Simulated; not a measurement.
Dispersion coefficients C6 (hartree bohr^6) between ground-configuration atoms and ions, from the Casimir-Polder integral (3/pi) of alpha_A(iw) alpha_B(iw). All-electron calculation, scalar-relativistic Kohn-Sham, LB94 model potential, spin-unpolarised, spherical densities, finite nucleus; Fermi nuclear charge, rms radius of each element as measured or else 0.836 A^(1/3) + 0.57 fm. Program: a radial shooting solver on a logarithmic mesh with Libxc functionals. Response by self-consistent Sternheimer equations with the Hartree and adiabatic LDA kernel, the relativistic mass of each level held fixed and spin-orbit coupling left out. For heavy and open-shell atoms this level of theory can miss by tens of per cent.

| C6 | Re2+ | Rf+ | Pa+ | Ca+ | Te3+ | Zr | Cm | Pt+ | Ar |
|---|---|---|---|---|---|---|---|---|---|
| Re2+ | 69.68 |  |  |  |  |  |  |  |  |
| Rf+ | 152.3 | 363.1 |  |  |  |  |  |  |  |
| Pa+ | 223.4 | 561.9 | 900.7 |  |  |  |  |  |  |
| Ca+ | 118.4 | 311.2 | 514.7 | 303.0 |  |  |  |  |  |
| Te3+ | 58.24 | 128.3 | 188.8 | 100.2 | 48.78 |  |  |  |  |
| Zr | 233.2 | 611.2 | 1005 | 587.3 | 197.5 | 1142 |  |  |  |
| Cm | 263.3 | 673.4 | 1092 | 631.6 | 222.6 | 1230 | 1331 |  |  |
| Pt+ | 85.18 | 187.3 | 275.8 | 146.6 | 71.26 | 288.7 | 325.3 | 104.2 |  |
| Ar | 67.63 | 151.5 | 224.9 | 119.8 | 56.80 | 236.9 | 265.6 | 82.98 | 67.03 |

Static polarisabilities (bohr^3): Re2+ ([Xe] 4f14 5d5) 11.23, Rf+ ([Rn] 5f14 6d1 7s2) 36.46, Pa+ ([Rn] 5f2 7s2) 71.23, Ca+ ([Ar] 4s1) 49.93, Te3+ ([Kr] 4d10 5s2 5p1) 9.447, Zr ([Kr] 4d2 5s2) 91.51, Cm ([Rn] 5f7 6d1 7s2) 95.13, Pt+ ([Xe] 4f14 5d9) 14.05, Ar ([Ar]) 11.45. The combination rule 2 Ca Cb / ((alpha_b/alpha_a) Ca + (alpha_a/alpha_b) Cb) gives 149.7 for Re2+-Rf+, against 152.3 from the integral.

Cost: 9 timed runs behind this took 0.58 to 7.4 s of wall time each (median 1.7 s), on one thread (processor not recorded).
